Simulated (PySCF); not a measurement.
Match the calculated data to a structure.

All candidates are C6H7NO2S.

* 1H NMR: chemical shifts (computed TMS as zero) by class: 9.32 (1 H), 9.20 (1 H), 8.38 (1 H), 7.63 (1 H), 2.61 (3 H) ppm [GIAO PBE0/pcSseg-1]
* NMR, other nuclei: isotropic shieldings of nuclei other than C and H, by class: -95 (1 N), 133 (2 O), 217 (1 S) ppm [GIAO PBE0/pcSseg-1]
* 13C NMR: chemical shifts (computed TMS as zero) by class: 159.9 (1 C), 154.6 (1 C), 145.1 (1 C), 141.3 (1 C), 128.4 (1 C), 52.2 (1 C) ppm [GIAO PBE0/pcSseg-1]
* Rotational structure: rotational constants A, B, C: 2.577, 0.826, 0.736 GHz [GFN2-xTB]
* Dipole: 4.61 D [PBE0/pcSseg-1]

The electronic properties come from PySCF, for the isolated species, density fitting. Levels stand in brackets. One conformer (not necessarily the lowest) at the GFN2-xTB geometry, without solvent, vibrations or thermal averaging. Each NMR value is the plain mean over a class of atoms that symmetry, rotation or inversion makes alike.

Problem. Which candidate is it?
A. `CS(=O)(=O)c1ccccn1`
B. `CS(=O)(=O)c1cccnc1`
C. `CS(=O)(=O)c1ccncc1`

Solution. B. It is `CS(=O)(=O)c1cccnc1`. Numbering: `[CH3:1][S:2](=[O:3])(=[O:4])[c:5]1[cH:6][cH:7][cH:8][n:9][cH:10]1`. 6 carbons fall into 6 classes; from least to most shielded: aromatic CH next to a ring nitrogen [C8] (159.9 ppm), aromatic CH next to a ring nitrogen [C10] (154.6 ppm), substituted aromatic carbon [C5] (145.1 ppm), aromatic CH carbon [C6] (141.3 ppm), aromatic CH carbon [C7] (128.4 ppm), S-methyl carbon [C1] (52.2 ppm). Hydrogen classes from least to most shielded: 1 H on an aromatic CH next to a ring nitrogen, C10 (9.32 ppm), 1 H on an aromatic CH next to a ring nitrogen, C8 (9.20 ppm), 1 H on an aromatic CH carbon, C6 (8.38 ppm), 1 H on an aromatic CH carbon, C7 (7.63 ppm), 3 H on an S-methyl carbon, C1 (2.61 ppm, a mean of values up to 0.7 ppm apart in this geometry). The other shieldings belong to: -95 ppm, pyridine-type nitrogen [N9]; 133 ppm, sulfonyl oxygen [O3/O4]; 217 ppm, sulfonyl sulfur [S2]. The optimised geometry has point group C1 and is an asymmetric top.

The others, at the same levels:
- `CS(=O)(=O)c1ccncc1` fails: it has 4 carbon classes against 6; its computed 13C shifts are 157.9 (1 C), 157.0 (2 C), 125.6 (2 C), 51.3 (1 C) ppm, 1H shifts are 9.27 (2 H), 7.83 (2 H), 2.61 (3 H) ppm and dipole moment is 3.77 D (against 4.61 D).
- `CS(=O)(=O)c1ccccn1` fails: its computed 13C shifts are 172.3 (1 C), 153.3 (1 C), 144.7 (1 C), 131.4 (1 C), 124.6 (1 C), 44.3 (1 C) ppm, 1H shifts are 8.77 (1 H), 8.26 (1 H), 8.12 (1 H), 7.60 (1 H), 3.24 (3 H) ppm and dipole moment is 4.92 D (against 4.61 D).

Each candidate is one conformer, not necessarily the lowest. The conformers computed, where there is a choice (atom-mapped SMILES and torsion angles):
- `[CH3:1][S:2](=[O:3])(=[O:4])[c:5]1[cH:6][cH:7][cH:8][n:9][cH:10]1`: C1–S2–C5–C6 94°
- `[CH3:1][S:2](=[O:3])(=[O:4])[c:5]1[cH:6][cH:7][n:8][cH:9][cH:10]1`: C1–S2–C5–C6 90°
- `[CH3:1][S:2](=[O:3])(=[O:4])[c:5]1[cH:6][cH:7][cH:8][cH:9][n:10]1`: C1–S2–C5–C6 175°

Timing: 3 timed runs behind this (PBE0/pcSseg-1 NMR shielding; inputs of 17 atoms) took 36 to 44 s of wall time each, on one thread (processor not recorded).
